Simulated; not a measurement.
Saddle point of C2H9NSi, closed shell (C₂H₉NSi (CN(C)[SiH3]) → C₂H₇NSi ([CH2][N]([CH3])[SiH2]) + H₂; bonds formed: H2–H6; bonds broken: Si1–H2, C5–H6), PBE0-D4/def2-TZVP structure:

```
atom    x (Å)    y (Å)    z (Å)
 Si1  -0.3032   1.5161   0.5268
  H2   1.2432   1.4262  -0.7878
  N3  -0.3389  -0.1985   0.0552
  C4   0.1522  -1.1679   1.0272
  C5  -0.1380  -0.4759  -1.2237
  H6   1.1776   0.7964  -1.3801
  H7  -1.2386   2.1752  -0.4363
  H8  -0.9964   1.5196   1.8583
  H9   1.2082  -1.3943   0.8538
 H10   0.0391  -0.7672   2.0333
 H11  -0.4262  -2.0916   0.9536
 H12  -0.6708   0.0924  -1.9735
 H13   0.2919  -1.4307  -1.5067
```

Energies are electronic, without zero-point energy. Barriers and step energies count from the start structure reached by relaxing down the imaginary mode; all methods use the PBE0-D4 structures, on which another method's saddle can fall below an end. Basis: def2-TZVPP, with def2-QZVPP for the basis limit; cores frozen in the correlated methods. B3LYP uses VWN-RPA correlation. Extrapolation: Hartree–Fock as exp(−7.88 √X), correlation as X^−2.97.

```tsv
method	barrier (kJ/mol)	step energy (kJ/mol)
SPW92	228.3	241.7
PBE-D4	?	223.2
BLYP-D4	235.0	209.6
r2SCAN-D4	264.1	247.2
B97M-V	273.0	241.9
PBE0-D4	279.5	258.7
B3LYP-D4	272.4	241.3
r2SCAN0-D4	295.8	271.8
BHLYP-D4	324.6	277.9
CAM-B3LYP-D4	304.5	268.1
wB97X-V	322.3	279.6
wB97M-V	304.4	262.5
B2PLYP	288.6	255.6
PBE-QIDH	309.5	282.7
RPA on PBE	?	245.3
HF	?	301.2
MP2	295.8	273.0
CCSD	319.3	268.6
CCSD(T)	294.7	256.2
```

(1) Fill in the withheld barriers. (Judge from chemistry; the value comes from the calculation.)

No T1 diagnostic of these runs exceeds 0.020. The restricted Hartree–Fock reference is unstable towards an unrestricted one at one or more of these structures.

Answers

(1) Computed: RPA on PBE 288.3; HF 402.8; PBE-D4 236.0 kJ/mol. Each is the energy of the saddle less that of the start structure, by the same method.

For comparison, the barrier by CCSD(T) at an estimated basis limit (MP2 extrapolated from triple and quadruple zeta, plus CCSD(T) − MP2 in triple zeta) is 295.9 kJ/mol.

Labels in which every atom is bracketed show which atoms are joined, not bond orders.

For scale, one of the runs: CCSD(T)/def2-TZVPP, 261 basis functions, launched by `dft run in.yaml --threads 4 --pin off --events-out ev --progress --plain --max-ram 9574MiB`. Time: 110 s of wall clock on 4 CPU threads of an Arm Neoverse V2; the host was shared. Peak host memory: 6.2 GiB.
